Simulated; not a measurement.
Species: Th28+. Configuration: [Kr] 4d10 4f14 5s2. All-electron calculation, Dirac Kohn-Sham, BLYP, spin-unpolarised, spherical densities, finite nucleus; Fermi nuclear charge, rms radius 5.7848 fm. Program: a radial shooting solver on a logarithmic mesh with Libxc functionals.

Radial electron density D(r) = 4 pi r^2 rho(r):

| r (bohr) | D(r) (e/bohr) |
|---|---|
| 0.0007237 | 13.09 |
| 0.0009424 | 18.83 |
| 0.001217 | 26.44 |
| 0.001585 | 36.92 |
| 0.002064 | 50.48 |
| 0.002688 | 67.22 |
| 0.0035 | 86.52 |
| 0.004557 | 106.6 |
| 0.005886 | 123.9 |
| 0.007665 | 135.4 |
| 0.009981 | 137.4 |
| 0.013 | 130.3 |
| 0.01692 | 121.7 |
| 0.02204 | 123.9 |
| 0.02846 | 142.7 |
| 0.03706 | 166.8 |
| 0.04826 | 170.0 |
| 0.06284 | 148.3 |
| 0.08183 | 138.5 |
| 0.1066 | 159.2 |
| 0.1376 | 159.7 |
| 0.1792 | 117.7 |
| 0.2334 | 101.2 |
| 0.3039 | 114.6 |
| 0.3957 | 88.85 |
| 0.5111 | 41.88 |
| 0.6656 | 13.20 |
| 0.8667 | 2.801 |
| 1.128 | 0.2663 |
| 1.469 | 0.007217 |

D(r) has 4 maxima, at r = 0.00914, 0.0435, 0.122, 0.304 bohr, and minima at 0.0188, 0.0774, 0.221 bohr, inside which lie 2.07, 10.96, 30.48 electrons.

Timing: the calculation behind this took 0.14 s (wall time) on one thread (processor not recorded).
